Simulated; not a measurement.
`COCBC=N` + NH₃ → `N=CBN` + dimethyl ether  (ligand exchange at a B–C bond)

Computed with an electronic-structure code on PBE0-D4/def2-TZVP structures; ΔE is electronic, products minus reactants. CCSD(T)/CBS is the MP2 limit (def2-TZVPP, def2-QZVPP) plus CCSD(T) − MP2 in def2-TZVPP, frozen cores. This one scheme is used for every species. DFT in def2-TZVPP. Each species was taken in one conformer, which may not be the lowest.

Is it downhill or uphill in electronic energy at CCSD(T)/CBS, and by how much? (An estimate is asked.)

The program gave: Downhill: ΔE = -136.7 kJ/mol.

What do these levels give: r2SCAN, CCSD(T)/def2-TZVPP, MP2/def2-QZVPP, SCS-MP2/def2-QZVPP, HF/CBS(def2), MP2/CBS(def2)? (Estimate.)

The program gave: r2SCAN -142.3, CCSD(T)/def2-TZVPP -138.5, MP2/def2-QZVPP -139.3, SCS-MP2/def2-QZVPP -139.7, HF/CBS(def2) -141.4, MP2/CBS(def2) -138.5 kJ/mol.

Largest T1 diagnostic among the species: 0.013.

The D4 term adds +3.5 kJ/mol with B3LYP and +2.3 kJ/mol with PBE0; it sums over pairs of atoms, weighted by their polarisabilities, and B3LYP, whose exchange is more repulsive, gets the larger term.

B3LYP here is the variant with VWN-RPA as its local correlation; programs differ in this.

Wall-clock times of runs on species here (4 to 14 atoms): PBE0-D4/def2-TZVPP single point (4 runs), 0.46 to 2.7 s each; CCSD(T)/def2-TZVPP single point (4 runs), 1.6 s to 6.2 min each. They ran on 2 to 4 threads of various AMD EPYC, Arm Neoverse and Intel Xeon processors. The hosts were shared with other jobs. The program was a development build.
